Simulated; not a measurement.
The numbers below are computed, except where a source is named.
All-electron atom: Mn7+ in [He] 2s2 2p5 3s2 3p6 3d1 (not the ground configuration). Level of theory: scalar-relativistic Kohn-Sham, r2SCAN, spin-polarised, spherical densities, finite nucleus; open shells are filled with parallel spins first; meta-GGA in the generalised Kohn-Sham scheme; Fermi nuclear charge, rms radius 3.7057 fm (a radial shooting solver on a logarithmic mesh with Libxc functionals).

X-ray form factor f0, the Fourier transform of the density (f0(0) = 18):

| sin(theta)/lambda (1/angstrom) | f0 (electrons) |
|---|---|
| 0.05 | 17.872 |
| 0.1 | 17.499 |
| 0.15 | 16.904 |
| 0.2 | 16.128 |
| 0.25 | 15.218 |
| 0.3 | 14.224 |
| 0.4 | 12.182 |
| 0.5 | 10.316 |
| 0.6 | 8.796 |
| 0.8 | 6.841 |
| 1 | 5.836 |
| 1.25 | 5.030 |
| 1.5 | 4.285 |
| 2 | 2.927 |

Time and hardware: the calculation behind this needed 0.18 s on one thread (processor not recorded).
